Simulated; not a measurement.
Q: The mean radii <r> (bohr) of the occupied orbitals of an atom or ion are listed with their occupations. Method: Dirac Kohn-Sham, exchange-only PBE, spin-unpolarised, spherical densities, finite nucleus; Fermi nuclear charge, rms radius of each element as measured or else 0.836 A^(1/3) + 0.57 fm; computed with a radial shooting solver on a logarithmic mesh with Libxc functionals.

orbital  occ.      <r>
1s1/2       2  0.01505
2s1/2       2  0.06253
2p1/2       2  0.05102
2p3/2       4  0.06044
3s1/2       2   0.1625
3p1/2       2   0.1532
3p3/2       4   0.1702
3d3/2       4   0.1474
3d5/2       6   0.1525
4s1/2       2   0.3557
4p1/2       2   0.3553
4p3/2       4   0.3900
4d3/2       4   0.3899
4d5/2       6   0.4006
4f5/2       6   0.3974
4f7/2       8   0.4027
5s1/2       2   0.7356
5p1/2       2   0.7633
5p3/2       4   0.8251
5d3/2       1   0.8969

Name the element and its charge. Open shells, if any, fill j = l - 1/2 first.

A: Z = 86, radon, charge +17: Rn17+ in [Xe] 4f14 5d1. The 1s radius gives Z: for a bare nucleus <r> = (2 gamma + 1)/(2Z) with gamma = sqrt(1 - (Z/c)^2), 0.01487 bohr for Z = 86, and screening makes it slightly larger (0.01505 here). The occupations add up to 69, and the charge is Z minus that.

Time and hardware: the run behind this needed 0.14 s of wall time on one thread (processor not recorded).
